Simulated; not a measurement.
Isomers of C3H6Si. All species are isolated molecules in the gas phase. One relaxed conformer stands for each flexible species; it need not be the lowest. Strings in code marks are SMILES.

Quantity: vertical ionisation energy (energy after one electron is removed minus that of the parent at the parent's geometry), in eV.

Case: `C[SiH]1C=C1`. Geometry of `C[SiH]1C=C1` (neutral, multiplicity 1, Å):

```xyz
10

C     -1.6364     0.0447    -0.1136
Si     0.0858    -0.2379     0.5686
C      1.5438    -0.5202    -0.4888
C      1.5415     0.7179     0.0294
H     -1.5835     0.4658    -1.1268
H     -2.1990    -0.8998    -0.1560
H     -2.1999     0.7404     0.5257
H      0.0436    -0.8148     1.9466
H      2.2045    -1.0825    -1.1511
H      2.1996     1.5864    -0.0341
```

Problem. Estimate the vertical ionisation energy (energy after one electron is removed minus that of the parent at the parent's geometry) that frozen-core MP2/cc-pVTZ // PBE-D3(BJ)/def2-TZVP returns for this input.

Solution. 9.38 eV.
